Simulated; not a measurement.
The numbers below are computed, except where a source is named.
Question: All-electron atom: the protactinium ion Pa2+ in [Hg] 5f2 6p5 6d1 7d1 (not the ground configuration). Level of theory: non-relativistic Kohn-Sham, exchange-only LDA, spin-unpolarised, spherical densities, point nucleus; relativity is left out, which matters for an element this heavy (a radial shooting solver on a logarithmic mesh with Libxc functionals). Some entries of the table are withheld. Estimate them.

| orbital | occ. | eigenvalue (eV) | <r> (bohr) | r(max) (bohr) |
|---|---|---|---|---|
| 1s | 2 | -98149.53 | 0.01663 | 0.01104 |
| 2s | 2 | -16993.01 | 0.06961 | 0.05975 |
| 2p | 6 | -16437.86 | 0.05870 | (1) |
| 3s | 2 | -4274.580 | 0.1735 | 0.1617 |
| 3p | 6 | -4002.965 | 0.1646 | 0.1515 |
| 3d | 10 | -3493.955 | 0.1427 | 0.1180 |
| 4s | 2 | -1080.087 | 0.3715 | 0.3533 |
| 4p | 6 | -955.4159 | 0.3711 | 0.3500 |
| 4d | 10 | -722.7634 | 0.3679 | 0.3376 |
| 4f | 14 | -400.9268 | 0.3562 | 0.2872 |
| 5s | 2 | -247.5427 | 0.7710 | 0.7301 |
| 5p | 6 | -199.8256 | 0.8055 | 0.7538 |
| 5d | 10 | -116.8275 | 0.9014 | 0.8149 |
| 6s | 2 | -51.5723 | 1.696 | 1.561 |
| 6p | 5 | -37.9283 | 1.887 | 1.707 |
| 5f | 2 | -25.5068 | 1.329 | 1.036 |
| 6d | 1 | (2) | 2.544 | 2.193 |
| 7s | 0 | -14.7431 | 3.828 | 3.522 |
| 7p | 0 | -11.3919 | 4.462 | 4.102 |
| 7d | 1 | -6.9603 | 6.161 | 5.810 |
| 6f | 0 | -5.8790 | 5.741 | 5.113 |

Answer: 
(1) 2p r(max) (bohr): 0.04623
(2) 6d eigenvalue (eV): -18.2422

Cost: the run behind this needed 0.22 s (wall time) on one thread (processor not recorded).
